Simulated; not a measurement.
Ionisation of neutral francium, [Rn] 7s1, to [Rn] as the strength of local exchange is varied. Method: scalar-relativistic Kohn-Sham, Slater X-alpha exchange (alpha = 2/3 is LDA exchange), no correlation, spin-polarised, spherical densities, finite nucleus; open shells are filled with parallel spins first (spin-orbit coupling, left out, can overturn this in heavy ions); Fermi nuclear charge, rms radius 5.6951 fm; computed with a radial shooting solver on a logarithmic mesh with Libxc functionals.

alpha  E(Fr) (hartree)  exchange (hartree)  IE (eV)  -e of the level emptied (eV)  <r> of it (bohr)
0.658      -24221.4645           -400.7430    3.725                    2.010 (7s)             5.633
0.667      -24226.9847           -406.3173    3.759                    2.043 (7s)             5.609
0.698      -24246.0083           -425.5368    3.880                    2.161 (7s)             5.529
0.934      -24391.3253           -572.8274    4.854                    3.139 (7s)             5.007
0.948      -24399.9731           -581.6190    4.915                    3.201 (7s)             4.980

NIST Atomic Spectra Database: 4.073 eV (measured). The Delta-SCF value meets it near alpha = 0.74.

Run times: 10 timed runs behind this needed 0.28 to 0.32 s of wall time each (median 0.3 s), on one thread (processor not recorded).
